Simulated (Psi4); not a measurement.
FGa, charge +1, doublet, at a GFN2-xTB geometry (such geometries of metal compounds can be far from the true shape) (a state made from the parent by changing its charge; the spin is typed, not shown lowest).

Psi4 was given this input:
```
memory 2 GB

molecule mol {
1 2
  Ga   -0.000000   -0.000000   -0.418933
  F     0.000000    0.000000    1.442992
}

set basis def2-svp
set reference uks
set scf_type pk
set puream true
set d_convergence 1e-8
set dft_radial_points 99
set dft_spherical_points 590

energy('b3lyp')
print_variables()
```

**Question.** What does this run give for the number of basis functions, nuclear repulsion energy, total energy, <S^2>?

**Answer.** 
number of basis functions: 46
nuclear repulsion energy: 79.2945 Eh
total energy: -2024.0828 Eh
<S^2>: 0.757

These values belong to the state on which the SCF converged, which isn't shown to be the lowest.
